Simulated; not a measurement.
Consider the isomerisation: `CN1C[AsH]1` → `C1C[AsH]N1`.

Gas-phase electronic energies from the program, PBE0-D4/def2-TZVP geometries. CCSD(T)/CBS adds triple-zeta CCSD(T) − MP2 to the extrapolated MP2 energy (def2 sets, frozen cores). Functionals use def2-TZVPP. For As outer-core shells are correlated without core-valence functions, which leaves a few kJ/mol of doubt a bond. Scalar relativity is left out up to krypton.

| level | ΔE (eV) |
| --- | --- |
| r2SCAN-D4 | -0.23 |
| ωB97X-V | -0.38 |
| ωB97M-V | -0.35 |
| PBE | -0.21 |
| SCS-MP2/def2-TZVPP | -0.28 |
| CCSD/def2-TZVPP | -0.36 |
| MP2/CBS(def2) | -0.22 |
| CCSD/CBS(def2) | -0.34 |

Q: What does CCSD(T)/CBS give? (Estimate.)

A: The calculation gave: -0.29 eV. The listed levels differ from it by 0.06, -0.09, -0.06, 0.08, 0.01, -0.07, 0.07, -0.05 eV.

Largest T1 diagnostic among the species: 0.012.

In def2-TZVPP, CCSD(T) changes the Hartree–Fock value by +0.17 eV (the triples alone add +0.05 eV) and MP2 changes it by +0.24 eV. From PBE to PBE0 (25 % exact exchange), in def2-TZVPP and without D4, ΔE moves by −0.10 eV.

CCSD(T)/CBS has its own doubt, a few kJ/mol and more with outer-core shells, so smaller differences from it don't rank the levels.

Wall-clock times of runs on species here (10 atoms): PBE0-D4/def2-TZVPP single point (2 runs), 2 to 2.7 s each; CCSD(T)/def2-TZVPP single point (2 runs), 87 s to 2.1 min each. They ran on 4 threads of Arm Neoverse V1 or Arm Neoverse V2. The hosts were shared, so the times are rough. The program was a development build.
